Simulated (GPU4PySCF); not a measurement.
Cu(hfac)(CO) (C6HCuF6O3), SMILES [O+]#[C-]->[Cu]1[O]C(=CC(=[O]->1)C(F)(F)F)C(F)(F)F, multiplicity 1.

Geometry optimised at B3LYP-D3(BJ)/def2-TZVP. The spin state was assumed, not searched. The isomer is the one that the SMILES or the coordinates give; other isomers of the formula were not compared. The values are those of a single conformer.

Two levels are set side by side: PBE/def2-TZVPD (GPU4PySCF) and r2SCAN/def2-TZVPD (GPU4PySCF). Same geometry, gas phase. Differences are taken from unrounded values.

```tsv
quantity	r2SCAN
orbital gap (eV)	3.15
highest occupied level (eV)	-6.59
lowest empty level (eV)	-3.44
dipole moment (D)	2.41
mean polarisability (bohr³)	115.8
```

**Question.** What does PBE give, and how far is it from r2SCAN? (The exact figures need the calculation; the answer reports its results.)

**Answer.** 
| quantity | PBE | PBE minus r2SCAN |
|---|---|---|
| orbital gap (eV) | 2.85 | -0.30 |
| highest occupied level (eV) | -6.38 | 0.21 |
| lowest empty level (eV) | -3.53 | -0.09 |
| dipole moment (D) | 2.36 | -0.05 |
| mean polarisability (bohr³) | 121.0 | 5.2 |
